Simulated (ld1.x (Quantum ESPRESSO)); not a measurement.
Pseudopotential generation for promethium (Pm): PAW, PW91, scalar-relativistic.

ld1.x (Quantum ESPRESSO) 7.5 was run on this input:

```
&input
   title='Pm', zed=61., rel=1, dft='PW91', iswitch=3,
   config='[Xe] 4f5 5d0 6s2 6p0',
   nld=4, rlderiv=3.25, eminld=-5.0, emaxld=5.0, deld=0.02
 /
 &inputp
   pseudotype=3, lpaw=.true., tm=.true., lloc=-1, rcloc=2.65,
   nlcc=.true., new_core_ps=.true.,
   which_augfun='BESSEL', rmatch_augfun=1.45,
   file_pseudopw='Pm.UPF', file_wfcaegen='ae.wfc', file_wfcncgen='nc.wfc', file_beta='beta', file_chi='chi', file_wfcusgen='us.wfc'
 /
8
5S  1  0   2.00   0.00  2.60  3.00  0.0
6S  2  0   2.00   0.00  2.60  3.00  0.0
5P  2  1   6.00   0.00  2.20  2.75  0.0
6P  3  1   0.00   0.00  2.20  2.75  0.0
5D  3  2   0.00   0.00  2.15  2.95  0.0
5D  3  2   0.00   3.65  2.15  2.95  0.0
4F  4  3   5.00   0.00  1.45  1.70  0.0
4F  4  3   0.00   0.15  1.45  1.70  0.0
 &test
   configts(1)='4f5 5s2 5p6 5d0 6s2 6p0'
 /
```

Command:

```bash
ld1.x < Pm.in > Pm.out
```

Output (shortened: banner, matrices, multipoles, cross overlaps and the repeated all-electron block are left out):

```
Program LD1 v.7.5
     --------------------------- All-electron run ----------------------------

     Pm
     scalar relativistic calculation

     atomic number is 61.00
     dft =PW91   lsd =0 sic =0 latt =0  beta=0.20 tr2=1.0E-14
     Exchange-correlation= PW91
                           (   1   4   2   2   0   0   0)
     mesh =1259 r(mesh) = 100.89962 a.u. xmin = -7.00 dx = 0.01250
     1 Ry =  13.60569312 eV, c = 137.03599908

     n l     nl                  e(Ry)          e(Ha)          e(eV)
     1 0     1S 1( 2.00)     -3309.5744     -1654.7872    -45029.0533
     2 0     2S 1( 2.00)      -538.0994      -269.0497     -7321.2148
     2 1     2P 1( 6.00)      -480.5429      -240.2715     -6538.1196
     3 0     3S 1( 2.00)      -117.3380       -58.6690     -1596.4653
     3 1     3P 1( 6.00)       -99.2679       -49.6339     -1350.6085
     4 0     4S 1( 2.00)       -23.3272       -11.6636      -317.3828
     4 1     4P 1( 6.00)       -17.3979        -8.6989      -236.7099
     3 2     3D 1(10.00)       -74.5009       -37.2504     -1013.6359
     5 0     5S 1( 2.00)        -3.0812        -1.5406       -41.9213
     5 1     5P 1( 6.00)        -1.6691        -0.8345       -22.7089
     4 2     4D 1(10.00)        -9.0252        -4.5126      -122.7938
     4 3     4F 1( 5.00)        -0.1622        -0.0811        -2.2066
     5 2     5D 1( 0.00)        -0.1354        -0.0677        -1.8417
     6 0     6S 1( 2.00)        -0.2629        -0.1314        -3.5768
     6 1     6P 1( 0.00)        -0.0918        -0.0459        -1.2492

     final scf error:  1.5E-16 reached in  34 iterations

     Etot =  -20043.573623 Ry,  -10021.786811 Ha, -272706.711797 eV

     Ekin =   21379.744894 Ry,   10689.872447 Ha,  290886.248082 eV
     Encl =  -48734.895846 Ry,  -24367.447923 Ha, -663072.037260 eV
     Eh   =    7771.286823 Ry,    3885.643412 Ha,  105733.743686 eV
     Exc  =    -459.709494 Ry,    -229.854747 Ha,   -6254.666305 eV

     normalization and overlap integrals

     s(1S/1S) =  1.000000  <r> =   0.0232  <r2> =    0.0007  r(max) =   0.0148
     s(2S/2S) =  1.000000  <r> =   0.0990  <r2> =    0.0116  r(max) =   0.0843
     s(2P/2P) =  1.000000  <r> =   0.0871  <r2> =    0.0093  r(max) =   0.0673
     s(3S/3S) =  1.000000  <r> =   0.2605  <r2> =    0.0775  r(max) =   0.2379
     s(3P/3P) =  1.000000  <r> =   0.2588  <r2> =    0.0776  r(max) =   0.2350
     s(4S/4S) =  1.000000  <r> =   0.5928  <r2> =    0.3966  r(max) =   0.5497
     s(4P/4P) =  1.000000  <r> =   0.6277  <r2> =    0.4481  r(max) =   0.5779
     s(3D/3D) =  1.000000  <r> =   0.2362  <r2> =    0.0657  r(max) =   0.1924
     s(5S/5S) =  1.000000  <r> =   1.4400  <r2> =    2.3339  r(max) =   1.2861
     s(5P/5P) =  1.000000  <r> =   1.6939  <r2> =    3.2654  r(max) =   1.4574
     s(4D/4D) =  1.000000  <r> =   0.6882  <r2> =    0.5498  r(max) =   0.6000
     s(4F/4F) =  1.000001  <r> =   1.0680  <r2> =    1.6276  r(max) =   0.6387
     s(5D/5D) =  1.000000  <r> =   3.3247  <r2> =   13.8880  r(max) =   2.2015
     s(6S/6S) =  1.000000  <r> =   4.3677  <r2> =   21.6966  r(max) =   3.7215
     s(6P/6P) =  1.000000  <r> =   6.1437  <r2> =   43.3675  r(max) =   4.9611

     ------------------------ End of All-electron run ------------------------

     --------------------- Generating PAW atomic setup --------------------

      Generating local potential from pseudized AE potential:
      Matching radius rcloc =   2.6500

      Local pseudo, rcloc= 2.622 Estimated cut-off energy=     3.64 Ry

      Computing core charge for nlcc:

       r > 0.94 : true rho core
      Core charge pseudized with two Bessel functions
      Integrated core pseudo-charge :  24.55
      Wfc-us  5S rcutus= 2.972  Estimated cut-off energy=     6.63 Ry
      Wfc-us  6S rcutus= 2.972  Estimated cut-off energy=    13.50 Ry
      Wfc-us  5P rcutus= 2.757  Estimated cut-off energy=    11.29 Ry
      Wfc-us  6P rcutus= 2.757  Estimated cut-off energy=    20.94 Ry
      Wfc-us  5D rcutus= 2.972  Estimated cut-off energy=    12.83 Ry
      Wfc-us  5D rcutus= 2.972  Estimated cut-off energy=    13.52 Ry
      Wfc-us  4F rcutus= 1.715  Estimated cut-off energy=    54.07 Ry
      Wfc-us  4F rcutus= 1.715  Estimated cut-off energy=    59.80 Ry

     Required augmentation: BESSEL   radius:    1.450000
     Suggested rho cutoff for augmentation:  72.79 Ry

     Estimated PAW energy = -571.323237 Ryd

     ------------------- End of pseudopotential generation -------------------

     Computing logarithmic derivative in   3.26381
     Computing logarithmic derivative in   3.26381
     Computing the partial wave expansion
     R is outside the sphere for l=    0 j= 0.00
     R is outside the sphere for l=    0 j= 0.00
     R is outside the sphere for l=    1 j= 0.00
     R is outside the sphere for l=    1 j= 0.00
     R is outside the sphere for l=    2 j= 0.00
     R is outside the sphere for l=    2 j= 0.00
     R is outside the sphere for l=    3 j= 0.00
     R is outside the sphere for l=    3 j= 0.00

     ---------------------- Testing the pseudopotential ----------------------

     Pm
     scalar relativistic calculation

     atomic number is 61.00   valence charge is 15.00
     dft = SLA  PW   GGX  GGC   lsd =0 sic =0 latt =0  beta=0.20 tr2=1.0E-14
     mesh =1259 r(mesh) = 100.89962 xmin = -7.00 dx = 0.01250

     n l     nl             e AE (Ry)        e PS (Ry)    De AE-PS (Ry)
     4 3     4F   1( 5.00)       -0.16218       -0.16226        0.00007
     1 0     5S   1( 2.00)       -3.08116       -3.08124        0.00007
     2 1     5P   1( 6.00)       -1.66907       -1.66913        0.00006
     3 2     5D   1( 0.00)       -0.13536       -0.13540        0.00004
     2 0     6S   1( 2.00)       -0.26289       -0.26292        0.00003
     3 1     6P   1( 0.00)       -0.09182       -0.09186        0.00004

     eps = 9.2E-15  iter = 17

     Etot =  -20043.573623 Ry,  -10021.786811 Ha, -272706.711797 eV
     Etotps =  -571.323239 Ry,    -285.661620 Ha,   -7773.248668 eV

     Ekin =     266.230854 Ry,     133.115427 Ha,    3622.255301 eV
     Encl =    -501.406111 Ry,    -250.703055 Ha,   -6821.977671 eV
     Ehrt =     123.561452 Ry,      61.780726 Ha,    1681.139204 eV
     Ecxc =    -459.709435 Ry,    -229.854718 Ha,   -6254.665502 eV
     (Ecc =     -81.112871 Ry,     -40.556435 Ha,   -1103.596825 eV)

     ---------------------- End of pseudopotential test ----------------------
```

The ghost test of this file was not conclusive. Its overlap operator is not positive definite in a basis up to 400 Ry (lowest eigenvalue s -0.02, p -1382.65), so the file is unfit for use: the generalised eigenproblem breaks down once the basis is large enough, and its test numbers describe a broken file.

Generation and configuration tests took about 7.1 s on one core of a shared server CPU.
